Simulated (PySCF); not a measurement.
The scaffold ethynyl-X carries different groups X. All species are isolated molecules in the gas phase. One relaxed conformer stands for each flexible species; it need not be the lowest. Strings in code marks are SMILES.

The four lowest singlet excitations (Tamm–Dancoff). The numbers are results of PySCF with ωB97X-D3(BJ)/def2-TZVP // B3LYP-D3(BJ)/def2-TZVP, not measurements. Excitations are Tamm–Dancoff values on a coarser integration grid. The basis has no diffuse functions, so Rydberg states are missing or too high.

| state | energy (eV) | wavelength (nm) | oscillator strength |
|---|---|---|---|
| S1 | 4.08 | 304 | 0.000 |
| S2 | 5.74 | 216 | 0.074 |
| S3 | 6.54 | 190 | 0.000 |
| S4 | 7.27 | 170 | 0.015 |

Name which member gives these states.
(A) `C#COC`
(B) `C#CC(=O)O`
(C) `C#C[S@@](C)=O`
(D) `BC#C`

D, `BC#C`
